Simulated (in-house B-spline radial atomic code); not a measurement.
The outermost shell (largest non-relativistic mean radius) with and without relativity; Dirac values are averaged over j. Computed with a radial B-spline atomic code at the basis-set limit: non-relativistic Hartree-Fock and Dirac-Hartree-Fock, averages of the configuration (point nuclei without relativity, finite nuclei with it).

For ions that NIST doesn't list, the configuration is carried over from the isoelectronic series.

```
 ion  configuration  outermost shell  radius non-relativistic (bohr)  radius Dirac (bohr)  radius change (%)  level non-relativistic (eV)  level Dirac (eV)  spin-orbit splitting (eV)
Ne6+       [He] 2s2               2s                         0.71178              0.71064           -0.15997                     -203.833           -204.12                          -
Hg6+  [Xe] 4f14 5d6               5d                          1.2503               1.2605            0.81575                      -99.339            -97.36                     2.4903
Mt6+  [Rn] 5f14 6d3               6d                          1.5756               1.6023             1.6938                      -81.207           -78.209                     2.9982
```

Run times: 6 timed runs behind this took 0.03 to 1.9 s of wall time each (median 0.22 s), on one thread (processor not recorded).
